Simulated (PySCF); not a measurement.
Computational details: geometry: GFN2-xTB, GIAO PBE0/pcSseg-1 shieldings, in PySCF 2.14 (a single conformation, non-relativistic Hamiltonian, averaged over atoms made equivalent by symmetry, fast rotation or ring inversion, no solvent).

Referencing at the same level of theory: 1H (σ = 31.72 ppm), 13C (σ = 186.93 ppm) against TMS. Acid and N–H amide carbonyl carbons lie up to 10 ppm further downfield in solution (hydrogen bonding). Shifts are as computed. Against solution values, carbons near 30 ppm lie about +3 ppm off and those near 130 ppm about +5 ppm. Of 1211 compounds with measured shifts, 218 miss one by over three times the rms of a fit or turn the order of signals round; such compounds aren't used in these exercises. OH and NH positions are gas-phase values without hydrogen bonding to other molecules.

(1) Order these molecules by the shift of their most deshielded carbon-bound hydrogen, lowest δ first.
A. O=C(O)C1COCOC1
B. C=CC/C(=C\C(F)(F)F)CO
C. FC(F)[C@@H]1[C@H]2O[C@H]2CC[C@H]1F
D. CO[SiH2]C([SiH3])([SiH3])C=O

(2) How many 13C and 1H signals does each give (equivalence by symmetry and fast rotation, but not about amide C–N or C=N bonds)? `FC(F)[C@@H]1[C@H]2O[C@H]2CC[C@H]1F`, `CO[SiH2]C([SiH3])([SiH3])C=O`, `C=CC/C(=C\C(F)(F)F)CO`, `O=C(O)C1COCOC1`

Answers

(1) A (5.24 ppm, hydrogen on an sp3 carbon bearing two oxygens), B (6.08 ppm, hydrogen on an alkene CH), C (6.57 ppm, hydrogen on an sp3 CH bonded to 2 F), D (9.53 ppm, hydrogen on an aldehyde carbonyl carbon).

(2) FC(F)[C@@H]1[C@H]2O[C@H]2CC[C@H]1F: 7 C, 9 H; CO[SiH2]C([SiH3])([SiH3])C=O: 3 C, 4 H; C=CC/C(=C\C(F)(F)F)CO: 7 C, 7 H; O=C(O)C1COCOC1: 4 C, 6 H.

Run times: 4 timed runs behind this (PBE0/pcSseg-1 NMR shielding; inputs of 17 to 20 atoms) needed 49 s to 2.1 min of wall time each, on one thread of various Arm Neoverse and Intel Xeon processors (where recorded). Some hosts were shared, so the times are rough.
